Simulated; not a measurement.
Reactions of `NC[CH2][GeH3]`.

Program: an electronic-structure code. Geometries: PBE0-D4/def2-TZVP. ΔE: electronic, gas phase. CCSD(T)/CBS is the MP2 limit (def2-TZVPP, def2-QZVPP) plus CCSD(T) − MP2 in def2-TZVPP, frozen cores. This one scheme is used for every species. DFT in def2-TZVPP. For Ga, Ge outer-core shells are correlated without core-valence functions, which leaves a few kJ/mol of doubt a bond. Scalar relativity is left out up to krypton. One conformer a species, not always the lowest.

| reaction | CCSD(T)/CBS(def2) (kcal/mol) |
| --- | --- |
| `NC[CH2][GeH3]` + H₂S → `[SH][GeH3]` + `CCN` | -13.7 |
| `NC[CH2][GeH3]` + H₂S → `NCCS` + GeH₄ | ? |
| `NC[CH2][GeH3]` + `[F][Ga]([SH])[Cl]` → `[F][Ga]([Cl])[GeH3]` + `NCCS` | 15.4 |
| `NC[CH2][GeH3]` + `OBO` → `NCB(O)O` + `[CH3][GeH3]` | -11.9 |

Problem. Fill in the missing values. (Best estimate.)

Solution. Computed: `NC[CH2][GeH3]` + H₂S → `NCCS` + GeH₄: +6.9 kcal/mol.

Largest T1 diagnostic: 0.013, for `[F][Ga]([Cl])[GeH3]`.

Wall times of runs on species here: PBE0-D4/def2-TZVP vibrational analysis (8 runs), 2.9 s to 2.8 min each. They ran on 2 to 4 threads of AMD EPYC 7B13 (where recorded). Some shared hosts; development build.
